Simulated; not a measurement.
Ac62+, configuration [Ar] 3d9.

Calculated with a radial shooting solver on a logarithmic mesh with Libxc functionals: scalar-relativistic Kohn-Sham, PBE, spin-unpolarised, spherical densities, point nucleus.

Energy parts (hartree):
| part | energy |
|---|---|
| total | -22251.6314 |
| kinetic | 26327.2372 |
| electron-nucleus | -51575.1611 |
| Hartree | 3289.4601 |
| exchange-correlation | -293.1675 |

Orbitals (lengths in bohr, moments of r in powers of bohr):
orbital  occ.  eigenvalue (hartree)      <r^2>
1s          2             -4083.912  0.0002865
2s          2             -870.5290   0.004277
2p          6             -754.0707   0.003759
3s          2             -315.6762    0.02623
3p          6             -282.6020    0.02735
3d          9             -254.4958    0.02224

The highest occupied level is 3d at -6925.2 eV. For comparison, the ionisation energy in NIST's Atomic Spectra Database is 6923 eV (theoretical). In exact Kohn-Sham theory the highest level is minus the ionisation energy, but local and semilocal functionals leave it too shallow, through self-interaction and a potential that decays too fast; potentials with the right tail come closer. Summed over all electrons, <r^2> = 0.4484 bohr^2, which gives a Langevin (diamagnetic) susceptibility term of -0.355 x 10^-6 cm^3/mol.

Beside tabulated values, note that spin-unpolarised runs miss the spin-polarisation part of the exchange energy of open shells, and scalar-relativistic runs lack spin-orbit coupling.

The calculation behind this took 0.09 s (wall time) on one thread (processor not recorded).
